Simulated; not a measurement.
Input (B3LYP-D3(BJ)/def2-TZVP):

Input:
```yaml
crystal:
  periodic: [false, false, false]
  atoms:
    - {symbol: N, position_ang: [-0.00000000, -0.01040328, -1.09461280]}
    - {symbol: P, position_ang: [0.00000000, 0.00958517, 0.38888267]}
    - {symbol: H, position_ang: [0.00000000, -0.15000000, 1.82904963]}
basis:
  gaussian:
    orbitals: def2-TZVP
hamiltonian:
  xc: b3lyp
  dispersion: d3bj
total_charge: 1
relax: {f_tol: 0.002, max_steps: 150}
```

Output:

```
WARN dft: RAYON_NUM_THREADS=1 ignored (pool sized by the plan → 1); use --threads N
Functional definition: B3LYP
integrals: 0.01 GiB planned
481 factors; their error is unknown
mean field: 0.15 GiB planned
mean field evaluation 1: about -10753.8138 eV, gradient 1.1e2 eV
mean field evaluation 2: about -10602.1217 eV, gradient 1.9e2 eV
mean field evaluation 4: about -10783.2305 eV, gradient 8.1e0 eV
mean field evaluation 8: about -10783.3857 eV, gradient 1.1e-1 eV
mean field evaluation 16: about -10783.3959 eV, gradient 1.7e-4 eV
mean field -10783.39594403 eV, -396.2824916947 hartree, gradient 2.7e-5 eV, S^2 0.000000; 0 other end points of the search recorded, 0 dependent functions left out
the calculation of the forces begins
reference -10783.39612346 eV, -396.2824982886 hartree; 11, 11 occupied and 63, 63 virtual orbitals, 481 factors
relax step   1: F+E_penalty+E_count = -10783.46377894 eV  Δ(F+E_penalty+E_count) = +0.000e0 eV  max|allowed force component| = 1.755e-1 eV/Å  Δτ_max = 0.0000 Å  (28 SCF iters, accepted)
these checks for a lower state are left out or cut short: starts, cluster_reference, orbital_swaps, neighbouring_geometries, increment
integrals: 0.01 GiB planned
481 factors; their error is unknown
mean field: 0.15 GiB planned
mean field -10783.39652670 eV, -396.2825131074 hartree, gradient 2.5e-5 eV, S^2 0.000000; 0 other end points of the search recorded, 0 dependent functions left out
the calculation of the forces begins
reference -10783.39670611 eV, -396.2825197007 hartree; 11, 11 occupied and 63, 63 virtual orbitals, 481 factors
relax step   2: F+E_penalty+E_count = -10783.46438721 eV  Δ(F+E_penalty+E_count) = -6.083e-4 eV  max|allowed force component| = 7.068e-2 eV/Å  Δτ_max = 0.0036 Å  (30 SCF iters, accepted)
these checks for a lower state are left out or cut short: starts, cluster_reference, orbital_swaps, neighbouring_geometries, increment
integrals: 0.01 GiB planned
481 factors; their error is unknown
mean field: 0.15 GiB planned
mean field evaluation 32: about -10783.3966 eV, gradient 2.1e-5 eV
mean field -10783.39663472 eV, -396.2825170772 hartree, gradient 2.1e-5 eV, S^2 0.000000; 0 other end points of the search recorded, 0 dependent functions left out
the calculation of the forces begins
reference -10783.39681411 eV, -396.2825236698 hartree; 11, 11 occupied and 63, 63 virtual orbitals, 481 factors
relax step   3: F+E_penalty+E_count = -10783.46451253 eV  Δ(F+E_penalty+E_count) = -1.253e-4 eV  max|allowed force component| = 1.360e-2 eV/Å  Δτ_max = 0.0025 Å  (22 SCF iters, accepted)
these checks for a lower state are left out or cut short: starts, cluster_reference, orbital_swaps, neighbouring_geometries, increment
integrals: 0.01 GiB planned
481 factors; their error is unknown
mean field: 0.15 GiB planned
mean field -10783.39670866 eV, -396.2825197946 hartree, gradient 2.5e-5 eV, S^2 0.000000; 0 other end points of the search recorded, 0 dependent functions left out
the calculation of the forces begins
reference -10783.39688801 eV, -396.2825263853 hartree; 11, 11 occupied and 63, 63 virtual orbitals, 481 factors
relax step   4: F+E_penalty+E_count = -10783.46461035 eV  Δ(F+E_penalty+E_count) = -9.783e-5 eV  max|allowed force component| = 1.208e-1 eV/Å  Δτ_max = 0.0101 Å  (28 SCF iters, accepted)
these checks for a lower state are left out or cut short: starts, cluster_reference, orbital_swaps, neighbouring_geometries, increment
integrals: 0.01 GiB planned
481 factors; their error is unknown
mean field: 0.15 GiB planned
mean field -10783.39696006 eV, -396.2825290333 hartree, gradient 2.6e-5 eV, S^2 0.000000; 0 other end points of the search recorded, 0 dependent functions left out
the calculation of the forces begins
reference -10783.39713933 eV, -396.2825356213 hartree; 11, 11 occupied and 63, 63 virtual orbitals, 481 factors
relax step   5: F+E_penalty+E_count = -10783.46487715 eV  Δ(F+E_penalty+E_count) = -2.668e-4 eV  max|allowed force component| = 1.437e-1 eV/Å  Δτ_max = 0.0123 Å  (27 SCF iters, accepted)
these checks for a lower state are left out or cut short: starts, cluster_reference, orbital_swaps, neighbouring_geometries, increment
integrals: 0.01 GiB planned
481 factors; their error is unknown
[...]
reference -10783.58219323 eV, -396.2893362266 hartree; 11, 11 occupied and 63, 63 virtual orbitals, 481 factors
relax step  16: F+E_penalty+E_count = -10783.65253532 eV  Δ(F+E_penalty+E_count) = -1.314e-1 eV  max|allowed force component| = 1.588e0 eV/Å  Δτ_max = 0.1463 Å  (37 SCF iters, accepted)
these checks for a lower state are left out or cut short: starts, cluster_reference, orbital_swaps, neighbouring_geometries, increment
integrals: 0.01 GiB planned
481 factors; their error is unknown
mean field: 0.15 GiB planned
mean field -10784.00621216 eV, -396.3049186348 hartree, gradient 1.4e-5 eV, S^2 0.000000; 0 other end points of the search recorded, 0 dependent functions left out
the calculation of the forces begins
reference -10784.00639234 eV, -396.3049252563 hartree; 11, 11 occupied and 63, 63 virtual orbitals, 481 factors
relax step  17: F+E_penalty+E_count = -10784.07684786 eV  Δ(F+E_penalty+E_count) = -4.243e-1 eV  max|allowed force component| = 3.192e0 eV/Å  Δτ_max = 0.1955 Å  (36 SCF iters, accepted)
these checks for a lower state are left out or cut short: starts, cluster_reference, orbital_swaps, neighbouring_geometries, increment
integrals: 0.01 GiB planned
481 factors; their error is unknown
mean field: 0.15 GiB planned
mean field evaluation 160: about -10784.8256 eV, gradient 8.9e-6 eV
mean field -10784.82557390 eV, -396.3350296235 hartree, gradient 8.9e-6 eV, S^2 0.000000; 0 other end points of the search recorded, 0 dependent functions left out
the calculation of the forces begins
reference -10784.82575080 eV, -396.3350361245 hartree; 11, 11 occupied and 63, 63 virtual orbitals, 481 factors
relax step  18: F+E_penalty+E_count = -10784.89368509 eV  Δ(F+E_penalty+E_count) = -8.168e-1 eV  max|allowed force component| = 3.008e0 eV/Å  Δτ_max = 0.1818 Å  (34 SCF iters, accepted)
these checks for a lower state are left out or cut short: starts, cluster_reference, orbital_swaps, neighbouring_geometries, increment
integrals: 0.01 GiB planned
481 factors; their error is unknown
mean field: 0.15 GiB planned
mean field -10785.27593200 eV, -396.3515799782 hartree, gradient 8.4e-6 eV, S^2 0.000000; 0 other end points of the search recorded, 0 dependent functions left out
the calculation of the forces begins
reference -10785.27610904 eV, -396.3515864846 hartree; 11, 11 occupied and 63, 63 virtual orbitals, 481 factors
relax step  19: F+E_penalty+E_count = -10785.34346381 eV  Δ(F+E_penalty+E_count) = -4.498e-1 eV  max|allowed force component| = 3.058e0 eV/Å  Δτ_max = 0.0887 Å  (36 SCF iters, accepted)
these checks for a lower state are left out or cut short: starts, cluster_reference, orbital_swaps, neighbouring_geometries, increment
integrals: 0.01 GiB planned
481 factors; their error is unknown
mean field: 0.15 GiB planned
mean field -10785.39710695 eV, -396.3560330757 hartree, gradient 9.4e-6 eV, S^2 0.000000; 0 other end points of the search recorded, 0 dependent functions left out
the calculation of the forces begins
reference -10785.39728056 eV, -396.3560394558 hartree; 11, 11 occupied and 63, 63 virtual orbitals, 481 factors
relax step  20: F+E_penalty+E_count = -10785.46461813 eV  Δ(F+E_penalty+E_count) = -1.212e-1 eV  max|allowed force component| = 7.384e0 eV/Å  Δτ_max = 0.1951 Å  (34 SCF iters, accepted)
these checks for a lower state are left out or cut short: starts, cluster_reference, orbital_swaps, neighbouring_geometries, increment
integrals: 0.01 GiB planned
481 factors; their error is unknown
mean field: 0.15 GiB planned
mean field -10786.12308810 eV, -396.3827123910 hartree, gradient 1.0e-5 eV, S^2 0.000000; 0 other end points of the search recorded, 0 dependent functions left out
the calculation of the forces begins
reference -10786.12326294 eV, -396.3827188162 hartree; 11, 11 occupied and 63, 63 virtual orbitals, 481 factors
relax step  21: F+E_penalty+E_count = -10786.19093617 eV  Δ(F+E_penalty+E_count) = -7.263e-1 eV  max|allowed force component| = 1.881e0 eV/Å  Δτ_max = 0.1107 Å  (31 SCF iters, accepted)
these checks for a lower state are left out or cut short: starts, cluster_reference, orbital_swaps, neighbouring_geometries, increment
integrals: 0.01 GiB planned
481 factors; their error is unknown
mean field: 0.15 GiB planned
mean field evaluation 192: about -10786.7426 eV, gradient 4.5e-5 eV
mean field -10786.74262237 eV, -396.4054798553 hartree, gradient 1.3e-5 eV, S^2 0.000000; 0 other end points of the search recorded, 0 dependent functions left out
the calculation of the forces begins
reference -10786.74279511 eV, -396.4054862036 hartree; 11, 11 occupied and 63, 63 virtual orbitals, 481 factors
relax step  22: F+E_penalty+E_count = -10786.81008183 eV  Δ(F+E_penalty+E_count) = -6.191e-1 eV  max|allowed force component| = 3.006e0 eV/Å  Δτ_max = 0.1922 Å  (34 SCF iters, accepted)
these checks for a lower state are left out or cut short: starts, cluster_reference, orbital_swaps, neighbouring_geometries, increment
integrals: 0.01 GiB planned
481 factors; their error is unknown
mean field: 0.15 GiB planned
mean field -10787.04375384 eV, -396.4165462328 hartree, gradient 1.3e-5 eV, S^2 0.000000; 0 other end points of the search recorded, 0 dependent functions left out
the calculation of the forces begins
reference -10787.04392315 eV, -396.4165524548 hartree; 11, 11 occupied and 63, 63 virtual orbitals, 481 factors
relax step  23: F+E_penalty+E_count = -10787.11117230 eV  Δ(F+E_penalty+E_count) = -3.011e-1 eV  max|allowed force component| = 4.940e0 eV/Å  Δτ_max = 0.1421 Å  (35 SCF iters, accepted)
these checks for a lower state are left out or cut short: starts, cluster_reference, orbital_swaps, neighbouring_geometries, increment
integrals: 0.01 GiB planned
481 factors; their error is unknown
mean field: 0.15 GiB planned
mean field -10787.39673694 eV, -396.4295181225 hartree, gradient 1.5e-5 eV, S^2 0.000000; 0 other end points of the search recorded, 0 dependent functions left out
the calculation of the forces begins
reference -10787.39690620 eV, -396.4295243424 hartree; 11, 11 occupied and 63, 63 virtual orbitals, 481 factors
relax step  24: F+E_penalty+E_count = -10787.46342725 eV  Δ(F+E_penalty+E_count) = -3.523e-1 eV  max|allowed force component| = 1.379e0 eV/Å  Δτ_max = 0.1503 Å  (34 SCF iters, accepted)
these checks for a lower state are left out or cut short: starts, cluster_reference, orbital_swaps, neighbouring_geometries, increment
integrals: 0.01 GiB planned
481 factors; their error is unknown
mean field: 0.15 GiB planned
mean field -10787.45732123 eV, -396.4317445540 hartree, gradient 2.5e-5 eV, S^2 0.000000; 0 other end points of the search recorded, 0 dependent functions left out
the calculation of the forces begins
reference -10787.45748917 eV, -396.4317507257 hartree; 11, 11 occupied and 63, 63 virtual orbitals, 481 factors
relax step  25: F+E_penalty+E_count = -10787.52418884 eV  Δ(F+E_penalty+E_count) = -6.076e-2 eV  max|allowed force component| = 6.721e-1 eV/Å  Δτ_max = 0.0885 Å  (30 SCF iters, accepted)
these checks for a lower state are left out or cut short: starts, cluster_reference, orbital_swaps, neighbouring_geometries, increment
integrals: 0.01 GiB planned
481 factors; their error is unknown
mean field: 0.15 GiB planned
mean field evaluation 224: about -10787.4491 eV, gradient 4.2e-3 eV
mean field -10787.45734202 eV, -396.4317453180 hartree, gradient 1.5e-5 eV, S^2 0.000000; 0 other end points of the search recorded, 0 dependent functions left out
the calculation of the forces begins
reference -10787.45751028 eV, -396.4317515016 hartree; 11, 11 occupied and 63, 63 virtual orbitals, 481 factors
relax step  26: F+E_penalty+E_count = -10787.52420835 eV  Δ(F+E_penalty+E_count) = -1.951e-5 eV  max|allowed force component| = 6.940e-1 eV/Å  Δτ_max = 0.0123 Å  (31 SCF iters, accepted)
these checks for a lower state are left out or cut short: starts, cluster_reference, orbital_swaps, neighbouring_geometries, increment
integrals: 0.01 GiB planned
481 factors; their error is unknown
mean field: 0.15 GiB planned
mean field -10787.45944313 eV, -396.4318225325 hartree, gradient 1.5e-5 eV, S^2 0.000000; 0 other end points of the search recorded, 0 dependent functions left out
the calculation of the forces begins
reference -10787.45961131 eV, -396.4318287128 hartree; 11, 11 occupied and 63, 63 virtual orbitals, 481 factors
relax step  27: F+E_penalty+E_count = -10787.52630218 eV  Δ(F+E_penalty+E_count) = -2.094e-3 eV  max|allowed force component| = 1.410e-2 eV/Å  Δτ_max = 0.0051 Å  (32 SCF iters, accepted)
these checks for a lower state are left out or cut short: starts, cluster_reference, orbital_swaps, neighbouring_geometries, increment
integrals: 0.01 GiB planned
481 factors; their error is unknown
mean field: 0.15 GiB planned
mean field -10787.45944754 eV, -396.4318226943 hartree, gradient 1.5e-5 eV, S^2 0.000000; 0 other end points of the search recorded, 0 dependent functions left out
the calculation of the forces begins
reference -10787.45961571 eV, -396.4318288747 hartree; 11, 11 occupied and 63, 63 virtual orbitals, 481 factors
relax step  28: F+E_penalty+E_count = -10787.52630787 eV  Δ(F+E_penalty+E_count) = -5.690e-6 eV  max|allowed force component| = 2.774e-4 eV/Å  Δτ_max = 0.0009 Å  (31 SCF iters, accepted)
integrals: 0.01 GiB planned
481 factors; their error is unknown
mean field: 0.15 GiB planned
mean field evaluation 256: about -10783.2229 eV, gradient 3.8e1 eV
mean field -10787.45944754 eV, -396.4318226943 hartree, gradient 1.5e-5 eV, S^2 0.000000; 1 other end points of the search recorded, 0 dependent functions left out
the calculation of the forces begins
reference -10787.45961571 eV, -396.4318288747 hartree; 11, 11 occupied and 63, 63 virtual orbitals, 481 factors
Total energy: -10787.52647605 eV, -396.4342859466 hartree
Atom 0 at     0.000000    -0.192531     0.410411 Å, force     0.000000    -0.000100     0.000046 eV/Å
Atom 1 at     0.000000     1.217971     0.053724 Å, force    -0.000000    -0.000177     0.000036 eV/Å
Atom 2 at    -0.000000    -1.176259     0.659184 Å, force     0.000000     0.000277    -0.000082 eV/Å
Dipole moment:    -0.000000    -0.010181     0.002578 e Å
```
